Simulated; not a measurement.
C2H4F2OSi can be A, `C[Si](F)(F)C=O`, or B, `F[C@@H]1CO[Si@H]1F`.

Program: an electronic-structure code. Geometries: PBE0-D4/def2-TZVP. ΔE: electronic, gas phase. CBS: MP2 limit from def2 TZ/QZ plus the TZ coupled-cluster correction, frozen cores. DFT in def2-TZVPP. B3LYP here is the variant with VWN-RPA as its local correlation; programs differ in this. Each species was taken in one conformer, which may not be the lowest.

A:

Z-matrix (Å, degrees):
```
C
Si 1 1.833
H 1 1.092 2 110.3
H 1 1.092 2 110.6 3 120.4
H 1 1.092 2 110.3 3 -119.3
F 2 1.591 1 111.4 3 -179.7
F 2 1.591 1 111.4 3 -61.1
C 2 1.914 1 112.9 3 59.6
O 8 1.208 2 119.9 1 0.2
H 8 1.115 2 120.6 1 -179.9
```

B:

Z-matrix (Å, degrees):
```
C
C 1 1.540
Si 1 2.279 2 55.3
O 1 1.451 2 101.5 3 -1.7
H 1 1.092 2 114.2 3 -119.3
H 1 1.092 2 110.9 3 115.8
F 2 1.382 1 113.1 3 -116.5
H 2 1.091 1 114.0 3 118.9
F 3 1.589 1 124.8 2 -92.9
H 3 1.477 1 128.1 2 96.5
```

Task: Which isomer does CCSD(T)/CBS put lower? Give the gap. (An estimate is asked.)

Result: The calculation gave: A, by 40.1 kcal/mol.

Task: Give E(B) − E(A) in kcal/mol with B3LYP, CCSD/def2-TZVPP, PBE0-D4, B3LYP-D4, CCSD(T)/def2-TZVPP, ωB97M-V, HF/def2-TZVPP. (Estimate.)

Result: Computed: B3LYP 40.9, CCSD/def2-TZVPP 40.0, PBE0-D4 36.1, B3LYP-D4 41.0, CCSD(T)/def2-TZVPP 40.0, ωB97M-V 38.2, HF/def2-TZVPP 42.5. None reverses the order clearly.

Largest T1 diagnostic: 0.013.

From PBE to PBE0 (25 % exact exchange), in def2-TZVPP and without D4, E(B) − E(A) moves by −1.2 kcal/mol. In def2-TZVPP, CCSD(T) changes the Hartree–Fock value by −2.5 kcal/mol (the triples alone add +0.0 kcal/mol) and MP2 changes it by −2.2 kcal/mol.

Wall times of runs on species here (10 atoms): PBE0-D4/def2-TZVPP single point (2 runs), 2 to 3.2 s each; B3LYP-D4/def2-TZVPP single point (2 runs), 3.2 to 5 s each; wB97M-V/def2-TZVPP single point (2 runs), 7 to 12 s each; PBE0-D4/def2-TZVP relaxation (2 runs), 20 to 85 s each; CCSD(T)/def2-TZVPP single point (2 runs), 1.8 to 4.1 min each. They ran on 4 threads of Arm Neoverse V1 or Intel Xeon Platinum 8488C. The hosts were shared, so the times are rough. The program was a development build.
